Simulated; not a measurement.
Reactions of `[SiH3]OB(S)Cl`.

Computed with an electronic-structure code on PBE0-D4/def2-TZVP structures; ΔE is electronic, products minus reactants. CBS: MP2 limit from def2 TZ/QZ plus the TZ coupled-cluster correction, frozen cores. This one scheme is used for every species. Functionals use def2-TZVPP. Elements past krypton have def2 core potentials. For Br, Te outer-core shells are correlated without core-valence functions, which leaves a few kJ/mol of doubt a bond. Scalar relativity is left out up to krypton. Each species was taken in one conformer, which may not be the lowest.

| reaction | PBE-D4 (kJ/mol) | MP2/CBS(def2) (kJ/mol) | HF/CBS(def2) (kJ/mol) | CCSD(T)/CBS(def2) (kJ/mol) |
| --- | --- | --- | --- | --- |
| `[SiH3]OB(S)Cl` + `O[Si](Cl)(Cl)Cl` → `SB(Cl)Cl` + `O[Si](Cl)(Cl)O[SiH3]` | 11 | 7 | 6 | 7 |
| `[SiH3]OB(S)Cl` + HCl → `[SiH3]OB(Cl)Cl` + H₂S | -15 | -17 | -26 | -18 |
| `[SiH3]OB(S)Cl` + H–F → `FB(S)O[SiH3]` + HCl | -50 | -43 | -77 | -52 |
| `[SiH3]OB(S)Cl` + H₂O → `OB(S)Cl` + silanol | -4 | 3 | -3 | 3 |
| `[SiH3]OB(S)Cl` + CH₃OH → `CO[SiH3]` + `OB(S)Cl` | -6 | -3 | -2 | -2 |
| `[SiH3]OB(S)Cl` → `OB(S)Cl` + `[SiH2]` | 309 | 342 | 319 | 320 |
| `[SiH3]OB(S)Cl` + `[CH3][AlH][TeH]` → `[SiH3][CH2][AlH][TeH]` + `OB(S)Cl` | 60 | 73 | 95 | 72 |
| `[SiH3]OB(S)Cl` + `N[Si]Br` → `NB(S)O[SiH3]` + `Cl[Si]Br` | -32 | -27 | -32 | -29 |
| `[SiH3]OB(S)Cl` + `C[CH2][AlH][Br]` → `CCB(S)Cl` + `[SiH3][O][AlH][Br]` | -46 | -60 | -60 | -57 |
| `[SiH3]OB(S)Cl` + HBr → `[SiH3]OB(Cl)Br` + H₂S | -6 | -14 | -12 | -12 |

Largest T1 diagnostic: 0.014, for `[SiH2]`.

Wall-clock times of runs on species here (2 to 11 atoms): PBE-D4/def2-TZVPP single point (25 runs), 0.2 to 6.5 s each on 2 to 4 threads, plus one NVIDIA H100 GPU for one of the runs; PBE0-D4/def2-TZVP vibrational analysis (23 runs), 0.8 s to 3 min each on 2 to 4 threads, plus one NVIDIA H100 GPU for one of the runs. They ran on various AMD EPYC and Arm Neoverse processors (where recorded). Some hosts and some GPUs were shared with other jobs. The program was a development build.
